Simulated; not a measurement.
Species: Po XLIII. Configuration: [Kr] 4d6.

All-electron calculation, scalar-relativistic Kohn-Sham, LB94 model potential, spin-polarised, spherical densities, finite nucleus; open shells are filled with parallel spins first (spin-orbit coupling, left out, can overturn this in heavy ions); Fermi nuclear charge, rms radius 5.5628 fm. Program: a radial shooting solver on a logarithmic mesh with Libxc functionals.

Energy parts (eV):
part                   energy
kinetic             657245.84
electron-nucleus  -1350759.61
Hartree             129164.85
(The LB94 potential has no energy functional, so no total or exchange-correlation energy is given.)

Orbitals (lengths in bohr, moments of r in powers of bohr):
orbital  occ.  eigenvalue (eV)      <r>      <r^2>
1s down     1        -95442.09  0.01552  0.0003347
1s up       1        -95441.87  0.01552  0.0003347
2s up       1        -18836.71  0.06528   0.005057
2s down     1        -18835.14  0.06527   0.005055
2p up       3        -16364.45  0.05956   0.004341
2p down     3        -16363.38  0.05955   0.004339
3s up       1        -6012.786   0.1672    0.03194
3s down     1        -6011.672   0.1673    0.03197
3p up       3        -5305.860   0.1690    0.03305
3p down     3        -5304.723   0.1690    0.03308
3d up       5        -4617.135   0.1528    0.02720
3d down     5        -4614.229   0.1529    0.02724
4s up       1        -2657.187   0.3432     0.1324
4s down     1        -2650.025   0.3428     0.1322
4p up       3        -2402.668   0.3576     0.1446
4p down     3        -2395.107   0.3573     0.1444
4d up       5        -2133.217   0.3571     0.1458
4d down     1        -2126.208   0.3567     0.1455
5s up       0        -1500.523   0.5949     0.3954
5s down     0        -1496.116   0.5958     0.3965
5p up       0        -1386.488   0.6216     0.4334
5p down     0        -1382.376   0.6226     0.4347

The highest occupied level is 4d down at -2126.2 eV. Spin moment in Bohr magnetons: 4. The spin density at the nucleus is -41.8 e/bohr^3 (1s 6.5, 2s -70.9, 3s 104.0, 4s -81.4). Summed over all electrons, <r^2> = 2.578 bohr^2, which gives a Langevin (diamagnetic) susceptibility term of -2.04 x 10^-6 cm^3/mol. The electron density at the nucleus is 3.491e+06 e/bohr^3 (large components only).

Timing: the calculation behind this took 0.16 s of wall time on one thread (processor not recorded).
